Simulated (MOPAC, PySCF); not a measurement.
Series B-XY, Y = H, computed as singlets and as triplets. Gas-phase values, no solvent. One relaxed conformer stands for each flexible species; it need not be the lowest. Strings in code marks are SMILES.

Quantity: adiabatic spin-state energy, in eV. HF references are unrestricted for open shells and restricted for singlets. Semi-empirical values (MOPAC) are differences of heats of formation. Levels without diffuse functions put anions too high.

Level 1: B3LYP/6-311+G** // PBE-D3(BJ)/def2-SVPD (PySCF)
Level 2: SVWN5/6-31G* // PBE-D3(BJ)/def2-SVPD (PySCF)
Level 3: HF/STO-3G // PBE-D3(BJ)/def2-SVPD (PySCF)
Level 4: AM1 // PBE-D3(BJ)/def2-SVPD (MOPAC)

| species | level 2 | level 3 | level 4 |
|---|---|---|---|
| `[BH-]S`: multiplicity 3 minus multiplicity 1 | 0.47 | -0.53 | 1.27 |
| `[BH-]B`: multiplicity 3 minus multiplicity 1 | 0.78 | -0.232 | -0.189 |
| `[BH-]O`: multiplicity 3 minus multiplicity 1 | 0.84 | -0.102 | 1.92 |
| `[BH-]N`: multiplicity 3 minus multiplicity 1 | 0.92 | -0.145 | 3.19 |

Q: What does level 1 give for each?

A: 
- `[BH-]S`: multiplicity 3 minus multiplicity 1: 0.64
- `[BH-]B`: multiplicity 3 minus multiplicity 1: 0.77
- `[BH-]O`: multiplicity 3 minus multiplicity 1: 0.93
- `[BH-]N`: multiplicity 3 minus multiplicity 1: 1.01
